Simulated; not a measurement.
K2+, 17 electrons, occupied as [Ne] 3s2 3p5.

Calculated with a radial shooting solver on a logarithmic mesh with Libxc functionals: non-relativistic Kohn-Sham, Tao-Mo meta-GGA, spin-unpolarised, spherical densities, point nucleus; meta-GGA in the generalised Kohn-Sham scheme.

Energy parts (hartree):
part                       energy
total                  -598.42549
kinetic                 597.87177
electron-nucleus      -1406.46109
Hartree                 242.79211
exchange-correlation    -32.62828

Orbitals (lengths in bohr, moments of r in powers of bohr; r(90%) holds 90 % of the orbital's charge):
| orbital | occ. | eigenvalue (hartree) | r(90%) |
|---|---|---|---|
| 1s | 2 | -130.0177 | 0.145 |
| 2s | 2 | -13.82338 | 0.605 |
| 2p | 6 | -11.15470 | 0.579 |
| 3s | 2 | -2.07753 | 1.85 |
| 3p | 5 | -1.44277 | 2.08 |

The highest occupied level is 3p at -39.260 eV. The density falls to 0.001 e/bohr^3 at r = 3.08 bohr. For comparison, the ionisation energy in NIST's Atomic Spectra Database is 45.803 eV (semi-empirical). In exact Kohn-Sham theory the highest level is minus the ionisation energy, but local and semilocal functionals leave it too shallow, through self-interaction and a potential that decays too fast; potentials with the right tail come closer. Summed over all electrons, <r^2> = 15.58 bohr^2, which gives a Langevin (diamagnetic) susceptibility term of -12.3 x 10^-6 cm^3/mol. The electron density at the nucleus is 4549 e/bohr^3. Virial ratio -V/T = 2.00093.

Beside tabulated values, note that spin-unpolarised runs miss the spin-polarisation part of the exchange energy of open shells.

The run behind this took 0.06 s of wall time on one thread (processor not recorded).
